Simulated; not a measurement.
Values are calculated unless marked as measured or tabulated.
How relativity changes the ionisation of the astatine ion At79+ ([He] 2s2 2p2) to At80+ ([He] 2s2 2p1). Spin-unpolarised spherical Kohn-Sham, PBE, point nucleus unless stated (finite: rms radius 5.5391 fm), a radial shooting solver on a logarithmic mesh with Libxc functionals. A level marked "c x" has the speed of light scaled by that factor and shares open shells by 2j + 1; other Dirac levels either fill j = l - 1/2 first or share by 2j + 1.

non-rel.: E(At79+) (hartree) -10560.9512; E(At80+) (hartree) -9736.4692; IE (eV) 22435; HOMO 2p; <r> HOMO (bohr) 0.06079
scalar-rel.: E(At79+) (hartree) -11772.2320; E(At80+) (hartree) -10904.3821; IE (eV) 23615; HOMO 2p; <r> HOMO (bohr) 0.05652
scalar-rel., finite nucleus: E(At79+) (hartree) -11764.4770; E(At80+) (hartree) -10896.6136; IE (eV) 23616; HOMO 2p; <r> HOMO (bohr) 0.05651
Dirac, 2j+1 shares: E(At79+) (hartree) -11788.3267; E(At80+) (hartree) -10912.4949; IE (eV) 23833; HOMO 2p3/2; <r> HOMO (bohr) 0.05869
Dirac, low j first: E(At79+) (hartree) -11926.4946; E(At80+) (hartree) -10982.4932; IE (eV) 25688; HOMO 2p1/2; <r> HOMO (bohr) 0.05011
Dirac, 2j+1 shares, finite nucleus: E(At79+) (hartree) -11780.5400; E(At80+) (hartree) -10904.7104; IE (eV) 23833; HOMO 2p3/2; <r> HOMO (bohr) 0.05869
Dirac, c x 0.75: E(At79+) (hartree) -13402.9847; E(At80+) (hartree) -12464.8473; IE (eV) 25528; HOMO 2p3/2; <r> HOMO (bohr) 0.05706
Dirac, c x 1.5: E(At79+) (hartree) -11037.3526; E(At80+) (hartree) -10192.4363; IE (eV) 22991; HOMO 2p3/2; <r> HOMO (bohr) 0.05986
Dirac, c x 10: E(At79+) (hartree) -10570.7593; E(At80+) (hartree) -9745.8494; IE (eV) 22447; HOMO 2p3/2; <r> HOMO (bohr) 0.06077

NIST Atomic Spectra Database: 25580 eV (theoretical). The relativistic part of the total energy of At79+ is -1220 hartree (Dirac, 2j+1 shares, finite nucleus), 12 % of the non-relativistic value. Spin polarisation and multiplet splitting of open shells are left out at every level.

Beside tabulated values, note that relativity, absent from the non-relativistic runs, is large for the heavy elements, and spin-unpolarised runs miss the spin-polarisation part of the exchange energy of open shells, and scalar-relativistic runs lack spin-orbit coupling.

Cost: 18 timed runs behind this needed 0.04 to 0.06 s of wall time each (median 0.05 s), on one thread (processor not recorded).
